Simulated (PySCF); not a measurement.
Level of theory: M06-2X/def2-TZVP (PySCF). Isolated molecules, 0 K electronic values unless said otherwise. One relaxed conformer stands for a flexible species; it need not be the lowest. Delta-SCF ions had no search for a lower state. Excitations are Tamm–Dancoff values on a coarser integration grid. The basis has no diffuse functions, so Rydberg states are missing or too high.

Reference species (SMILES): `C#COC` (neutral, multiplicity 1).

```
Item                                     Result
--------------------------------------  -------
vertical ionisation energy (Delta-SCF)  9.71 eV
S1 oscillator strength                    0.000
S1–T1 gap (TDA)                         0.24 eV
T1 excitation (TDA)                     6.03 eV
```

Changed species: `C#CCO`.

Q: Give the shifts of the vertical ionisation energy (Delta-SCF), S1 oscillator strength, S1–T1 gap (TDA) and T1 excitation (TDA).

A: the vertical ionisation energy (Delta-SCF) rises by 0.92 eV, to 10.63 eV; the S1 oscillator strength hardly moves; the S1–T1 gap (TDA) increases by 0.17 eV, to 0.41 eV; the T1 excitation (TDA) falls by 0.32 eV, to 5.71 eV.
